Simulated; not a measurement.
Cn I, configuration [Rn] 5f14 6d10 7s1 6f1 (a chosen configuration; the ground configuration is not known).

Calculated with a radial shooting solver on a logarithmic mesh with Libxc functionals: Dirac Kohn-Sham, PBE, spin-unpolarised, spherical densities, finite nucleus; open shells fill j = l - 1/2 first; Fermi nuclear charge, rms radius 6.07 fm (estimated from 0.836 A^(1/3) + 0.57 fm).

Energy parts (eV):
total: -1288609.83
kinetic: 1838817.71
electron-nucleus: -3567503.72
Hartree: 459206.29
exchange-correlation: -19130.11

Orbitals (lengths in bohr, moments of r in powers of bohr; <r^-3> diverges for s and p1/2; r(max) is where P^2 peaks):
1s1/2: occ. 2; eigenvalue (eV) -191342.5; r(max) 0.005281; small-component weight 2.06e-01
2s1/2: occ. 2; eigenvalue (eV) -38870.20; r(max) 0.03464; small-component weight 5.08e-02
2p1/2: occ. 2; eigenvalue (eV) -37909.81; r(max) 0.02255; small-component weight 5.16e-02
2p3/2: occ. 4; eigenvalue (eV) -27069.20; <r^-3> 74110; r(max) 0.03458; small-component weight 3.89e-02
3s1/2: occ. 2; eigenvalue (eV) -10409.19; r(max) 0.09979; small-component weight 1.79e-02
3p1/2: occ. 2; eigenvalue (eV) -9928.771; r(max) 0.09065; small-component weight 1.80e-02
3p3/2: occ. 4; eigenvalue (eV) -7309.523; <r^-3> 20150; r(max) 0.1139; small-component weight 1.42e-02
3d3/2: occ. 4; eigenvalue (eV) -6545.520; <r^-3> 3651; r(max) 0.08610; small-component weight 1.41e-02
3d5/2: occ. 6; eigenvalue (eV) -6097.856; <r^-3> 2428; r(max) 0.09178; small-component weight 1.33e-02
4s1/2: occ. 2; eigenvalue (eV) -2970.309; r(max) 0.2211; small-component weight 6.96e-03
4p1/2: occ. 2; eigenvalue (eV) -2733.253; r(max) 0.2152; small-component weight 6.89e-03
4p3/2: occ. 4; eigenvalue (eV) -1987.728; <r^-3> 5906; r(max) 0.2578; small-component weight 5.44e-03
4d3/2: occ. 4; eigenvalue (eV) -1616.485; <r^-3> 1047; r(max) 0.2438; small-component weight 5.21e-03
4d5/2: occ. 6; eigenvalue (eV) -1496.039; <r^-3> 670.9; r(max) 0.2547; small-component weight 4.91e-03
4f5/2: occ. 6; eigenvalue (eV) -1008.852; <r^-3> 182.5; r(max) 0.2082; small-component weight 4.55e-03
4f7/2: occ. 8; eigenvalue (eV) -973.4453; <r^-3> 165.2; r(max) 0.2128; small-component weight 4.43e-03
5s1/2: occ. 2; eigenvalue (eV) -770.0858; r(max) 0.4407; small-component weight 2.63e-03
5p1/2: occ. 2; eigenvalue (eV) -663.8633; r(max) 0.4444; small-component weight 2.53e-03
5p3/2: occ. 4; eigenvalue (eV) -450.9154; <r^-3> 1679; r(max) 0.5245; small-component weight 1.93e-03
5d3/2: occ. 4; eigenvalue (eV) -295.5633; <r^-3> 268.7; r(max) 0.5421; small-component weight 1.69e-03
5d5/2: occ. 6; eigenvalue (eV) -265.4114; <r^-3> 168.5; r(max) 0.5647; small-component weight 1.57e-03
5f5/2: occ. 6; eigenvalue (eV) -82.6384; <r^-3> 33.72; r(max) 0.6081; small-component weight 1.14e-03
5f7/2: occ. 8; eigenvalue (eV) -76.3243; <r^-3> 29.95; r(max) 0.6206; small-component weight 1.09e-03
6s1/2: occ. 2; eigenvalue (eV) -141.9489; r(max) 0.8750; small-component weight 7.76e-04
6p1/2: occ. 2; eigenvalue (eV) -103.8255; r(max) 0.9185; small-component weight 6.81e-04
6p3/2: occ. 4; eigenvalue (eV) -60.0618; <r^-3> 319.3; r(max) 1.114; small-component weight 4.49e-04
6d3/2: occ. 4; eigenvalue (eV) -17.5506; <r^-3> 30.89; r(max) 1.344; small-component weight 2.52e-04
6d5/2: occ. 6; eigenvalue (eV) -14.2613; <r^-3> 17.66; r(max) 1.430; small-component weight 2.15e-04
6f5/2: occ. 1; eigenvalue (eV) -0.4344; <r^-3> 0.0004619; r(max) 16.63; small-component weight 8.70e-07
6f7/2: occ. 0; eigenvalue (eV) -0.4343; <r^-3> 0.0004578; r(max) 16.63; small-component weight 8.70e-07
7s1/2: occ. 1; eigenvalue (eV) -15.9835; r(max) 2.041; small-component weight 1.18e-04

The highest occupied level is 6f5/2 at -0.434 eV. The density falls to 0.001 e/bohr^3 at r = 4.01 bohr. Summed over all electrons, <r^2> = 395.0 bohr^2, which gives a Langevin (diamagnetic) susceptibility term of -313 x 10^-6 cm^3/mol.

The calculation behind this needed 0.28 s of wall time on one thread (processor not recorded).
